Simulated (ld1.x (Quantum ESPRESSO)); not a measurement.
## PBE TM dataset for Np (Z = 93), scalar-relativistic all-electron reference.

Np (Z = 93), norm-conserving Troullier–Martins (Kleinman–Bylander form), made with ld1.x (Quantum ESPRESSO) 7.5 (PBE, scalar-relativistic). Core [Xe] 4f14 5d10, reference 5f4 6s2 6p6 6d1 7s0 7p0 (charge +2). Waves: 6s (bound): rc 2.24 bohr; 6d (bound): rc 3.16 bohr; 5f (bound): rc 1.22 bohr; 6p (bound): rc 3.12 bohr. Local part: the p channel. Core correction: none.

Poles of the logarithmic derivatives, all-electron (AE) and pseudo (PS). s: poles at -4.6, 0.3 (AE) and -4.6, -1.3, 2.1 (PS) Ry. p: poles at -2.7, 1.7 (AE) and -2.7, 1.0 (PS) Ry. d: poles at -0.6, 3.8 (AE) and -0.6, 3.1 (PS) Ry. f: poles at -1.2, 1.9 (AE) and -1.2, 1.9 (PS) Ry. Test radius 3.44 bohr.

- Cutoffs needed: 140 Ry and 160 Ry (the cutoffs (Ry, on a coarse ladder) from which the occupation-weighted sum of valence levels, in a spherical-Bessel basis at the reference potential, stays within 10 and 1 mRy of its value at 400 Ry)
- Ghost test: ghost states, extra bound levels that the all-electron valence spectrum of the same l lacks: s at -22.0 eV, p at -10.8 eV; a true bound ghost makes a file unfit for plane-wave use (spherical-Bessel basis up to 400 Ry, 20 bohr box)
- Configuration tests: 5 of 7 tests not solved or not reliable; not counted: 5f4 6s2 6p6 6d1 7s2 7p0 (solver errors, printed error -1489 eV); 5f4 6s2 6p6 6d1 7s0 7p2 (pseudo-atom not self-consistent, printed error -1317 eV); 5f3 6s2 6p6 6d2 7s2 7p0 (solver errors, printed error -1267 eV); 2 more

Time and hardware: the run behind this took 4.5 s of wall time on one thread (processor not recorded).
